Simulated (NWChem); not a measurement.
System: C3H2F2O; SMILES FC1=C(F)OC1

```xyz
8

F      0.9026     1.7847     0.0000
C      0.1250     0.7245     0.0000
C      0.2403    -0.6056     0.0000
F      1.1409    -1.5366     0.0000
O     -1.0840    -0.9282     0.0000
C     -1.3605     0.5064     0.0000
H     -1.9141     0.7848     0.9087
H     -1.9141     0.7848    -0.9087
```
Atoms are numbered in this order, from 1.

All runs: NWChem. Pople sets run with spherical d functions. Structure relaxed at the PBE0/def2-SVP level. Vzz is the largest principal value of the second derivative of the potential at the nucleus (NWChem prints the opposite sign); η is the asymmetry. Non-relativistic.

```json
[
 {"level": "CAM-B3LYP/6-31G*", "Vzz O5 (a.u.)": "-1.825", "η O5": "0.62"},
 {"level": "Hartree-Fock/6-31G*", "Vzz O5 (a.u.)": "…", "η O5": "0.64"},
 {"level": "Hartree-Fock/def2-TZVP", "Vzz O5 (a.u.)": "-2.021", "η O5": "0.66"}
]
```

Complete the blanks.


- Hartree-Fock/6-31G*, Vzz O5 (a.u.): -1.952
